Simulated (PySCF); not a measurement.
A PySCF script (with the pyscf-properties extension) for the NMR shieldings of SMILES [Ge]([Ge@@H]([BH2])[CH3])([CH3])([CH3])[CH3], C4H15BGe2, on a GFN2-xTB geometry:

```python
import basis_set_exchange as bse
import numpy as np
from pyscf import gto, dft
from pyscf.prop import nmr

atoms = """
B     2.463692    1.698610   -0.384589
Ge    1.494895    0.002985   -0.755212
C     2.278307   -1.621734    0.079749
Ge   -0.842260    0.100100   -0.000587
C    -0.957581    0.286277    1.979937
C    -1.817688   -1.559521   -0.509725
C    -1.805814    1.644659   -0.807342
H     2.980757    1.868487    0.648869
H     2.457648    2.587346   -1.140738
H     1.382039   -0.349631   -2.231340
H     1.664415   -2.499411   -0.101791
H     3.273069   -1.817615   -0.311932
H     2.362587   -1.482381    1.154742
H    -0.449311   -0.534639    2.478246
H    -0.498893    1.215614    2.306723
H    -1.994929    0.288032    2.302860
H    -2.862405   -1.483656   -0.220792
H    -1.770351   -1.721292   -1.582518
H    -1.390658   -2.428118   -0.017112
H    -2.846834    1.648182   -0.495961
H    -1.775421    1.592170   -1.891880
H    -1.355672    2.584921   -0.500453
"""
names = dict.fromkeys(["B", "Ge", "C", "H"], "pcSseg-1")
basis = {el: gto.basis.parse(bse.get_basis(n, elements=[el], fmt="nwchem")) for el, n in names.items()}
mol = gto.M(atom=atoms, basis=basis, charge=0, verbose=0)
mf = dft.RKS(mol, xc="PBE0")
mf.grids.level = 2
mf.grids.alignment = dft.numint.BLKSIZE   # the property module wants whole blocks of grid points
mf.conv_tol = 1e-9
mf.kernel()

calc = nmr.RKS(mf)   # GIAO
C = mf.mo_coeff
Co = C[:, mf.mo_occ > 0]
resp = mf.gen_response(singlet=True, hermi=2)
def vind(x):   # induced exchange potential for any number of trial vectors
    d = np.einsum("pi,xij,qj->xpq", C, 2 * x.reshape(-1, C.shape[1], Co.shape[1]), Co, optimize=True)
    return np.einsum("xpq,pi,qj->xij", resp(d - d.transpose(0, 2, 1)), C, Co, optimize=True).ravel()
mo1, _ = nmr.rhf.solve_mo1(calc, with_cphf=vind)
sigma = calc.kernel(mo1)
for i, s in enumerate(sigma):   # ppm
    w = np.linalg.eigvalsh((s + s.T) / 2)
    print("%2d %-2s iso %8.1f  s11 %8.1f  s22 %8.1f  s33 %8.1f" % (i, mol.atom_pure_symbol(i), w.mean(), *w))
```

Problem. Give the expected output.

Solution. 
```
 0 B  iso    -20.1  s11   -164.2  s22    -43.7  s33    147.6
 1 Ge iso   1554.4  s11   1490.1  s22   1531.0  s33   1642.0
 2 C  iso    194.1  s11    187.9  s22    194.4  s33    200.1
 3 Ge iso   1354.2  s11   1339.5  s22   1349.4  s33   1373.7
 4 C  iso    184.2  s11    176.8  s22    182.3  s33    193.6
 5 C  iso    184.0  s11    176.4  s22    181.6  s33    194.1
 6 C  iso    183.0  s11    175.6  s22    180.0  s33    193.4
 7 H  iso     20.6  s11      5.3  s22     27.2  s33     29.4
 8 H  iso     20.6  s11      5.9  s22     26.6  s33     29.1
 9 H  iso     27.7  s11     21.4  s22     22.9  s33     38.7
10 H  iso     31.4  s11     25.4  s22     30.3  s33     38.6
11 H  iso     31.2  s11     25.4  s22     27.5  s33     40.7
12 H  iso     31.3  s11     25.5  s22     29.1  s33     39.1
13 H  iso     31.2  s11     25.8  s22     29.3  s33     38.4
14 H  iso     31.6  s11     26.7  s22     28.6  s33     39.5
15 H  iso     31.5  s11     26.1  s22     28.4  s33     39.9
16 H  iso     31.4  s11     26.3  s22     28.2  s33     39.7
17 H  iso     31.3  s11     26.2  s22     28.5  s33     39.2
18 H  iso     31.2  s11     25.9  s22     29.2  s33     38.6
19 H  iso     31.5  s11     26.1  s22     28.3  s33     39.9
20 H  iso     31.2  s11     26.1  s22     28.7  s33     38.9
21 H  iso     31.7  s11     26.6  s22     29.0  s33     39.5
```

These numbers come from an equivalent density-fitted implementation of the same equations, which agrees with the script to about 0.01 ppm for H and up to a few tenths of a ppm for heavy atoms, so last digits may differ.

Relativistic effects, spin–orbit coupling among them, are left out; they matter for Ge and for the light atoms bonded to it.

Size and cost of the density-fitted run: 242 basis functions, 2.1 min wall time on 1 thread of an Arm Neoverse N1, shared host; peak memory 1.1 GiB.
